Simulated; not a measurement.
Problem. Calculated with a radial shooting solver on a logarithmic mesh with Libxc functionals: scalar-relativistic Kohn-Sham, LDA (Slater exchange, Perdew-Wang correlation), spin-polarised, spherical densities, finite nucleus; open shells are filled with parallel spins first (spin-orbit coupling, left out, can overturn this in heavy ions); Fermi nuclear charge, rms radius of each element as measured or else 0.836 A^(1/3) + 0.57 fm. Response by self-consistent Sternheimer equations with the Hartree and adiabatic LDA kernel, the relativistic mass of each level held fixed and spin-orbit coupling left out. For heavy and open-shell atoms this level of theory can miss by tens of per cent. Rank Sn2+, Fr2+, Tl2+, Dy2+, Ag+, Tm3+, P, At (NIST ground configurations) by static dipole polarisability, largest first.

Solution. At 41.44, P 27.95, Fr2+ 14.64, Sn2+ 14.37, Tl2+ 11.73, Ag+ 10.74, Dy2+ 9.250, Tm3+ 4.842 bohr^3.

Cost: 8 timed runs behind this took 0.58 to 5.7 s of wall time each (median 2 s), on one thread (processor not recorded).
